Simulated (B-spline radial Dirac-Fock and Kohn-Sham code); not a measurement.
# Binding energies of No⁷⁸⁺ at several levels of theory

System: the No⁷⁸⁺ ion, configuration 1s2 2s2 2p6 3s2 3p6 3d6.

The density-functional columns are spherical, spin-unpolarised Dirac-Kohn-Sham results without Breit or QED terms: −ε is minus the orbital energy of the initial state and ΔSCF the difference of two total energies. The reference in the last column comes from ΔSCF Dirac-Fock with Breit, self-energy and vacuum polarisation, finite nucleus, configuration average. All numbers are from a radial finite-basis atomic code, in eV; a selection of levels is shown. For the 1s level of heavy atoms much of the gap between ΔSCF and the reference is the Breit and QED part, -1063.3 eV here; for other levels the error of the functional can be larger.

| level | LDA −ε | LDA ΔSCF | Dirac-Fock |
| --- | --- | --- | --- |
| K | 155729.4 | 156711.6 | 155632.3 |
| L1 | 35258.4 | 35493.0 | 35471.3 |
| L2 | 34431.0 | 34728.9 | 34546.1 |
| L3 | 27890.8 | 28117.3 | 28074.9 |
| M1 | 13239.5 | 13335.1 | 13364.0 |
| M2 | 12887.2 | 12990.4 | 12969.3 |
| M3 | 11208.8 | 11297.6 | 11302.1 |
| M4,5 | 10508.6 | 10610.2 | 10598.6 |

Values without a named source are computed, but for edge energies of neutral atoms, which are taken from tables.
